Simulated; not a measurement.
Reactions of CH5ClOSSi, SMILES `CO[SiH](S)Cl`.

Gas-phase electronic energies from the program, PBE0-D4/def2-TZVP geometries. CCSD(T)/CBS adds triple-zeta CCSD(T) − MP2 to the extrapolated MP2 energy (def2 sets, frozen cores). This one scheme is used for every species, atoms too. No spin–orbit coupling; open shells (•) take unrestricted orbitals. Bonds to Se are less sure, by a few kJ/mol each and by 10 to 20 or more in all where they break to atoms, as the def2 sets lack core-valence functions. Scalar relativity is left out up to krypton. One conformer a species, not always the lowest.

Task: Order these by ΔE at CCSD(T)/CBS, lowest first. (An estimate is asked.)
A. `CO[SiH](S)Cl` + H• → `CO[Si](S)Cl`• + H₂
B. `CO[SiH](S)Cl` + `[SiH3]`• → `CO[Si](S)Cl`• + SiH₄
C. `CO[SiH](S)Cl` + `C#CCC#N` → `CO[SiH](Cl)C#N` + `C#CCS`
D. `CO[SiH](S)Cl` + `O=CC[SiH](O)Cl` → `CO[Si@H](Cl)[Si@H](O)Cl` + `O=CCS`
E. `CO[SiH](S)Cl` + `O[SiH2][SiH](O)Cl` → `O[SiH2][SiH](S)Cl` + `CO[SiH](O)Cl`
F. `CO[SiH](S)Cl` + `C[SiH](O)O` → `CO[SiH2]S` + `O[SiH](O)CCl`
G. `CO[SiH](S)Cl` + `CC[Si]O[SiH3]` → `CO[SiH](Cl)O[SiH3]` + `CC[Si]S`
H. `CO[SiH](S)Cl` + `FCC=[Se]` → `CO[SiH](F)S` + `ClCC=[Se]`

Result: H (-75.8 kJ/mol), A (-51.4 kJ/mol), G (-41.1 kJ/mol), E (-23.8 kJ/mol), B (+2.3 kJ/mol), C (+54.1 kJ/mol), D (+136.9 kJ/mol), F (+186.3 kJ/mol).

Largest T1 diagnostic: 0.015, for `[SiH3]`•.

Wall-clock times of runs on species here: PBE0-D4/def2-TZVP vibrational analysis (15 runs), 0.15 s to 6.8 min each. They ran on 2 to 4 threads of various AMD EPYC, Arm Neoverse and Intel Xeon processors (where recorded), plus one NVIDIA H100 GPU for 2 of the runs. Some shared hosts and GPUs; development build.
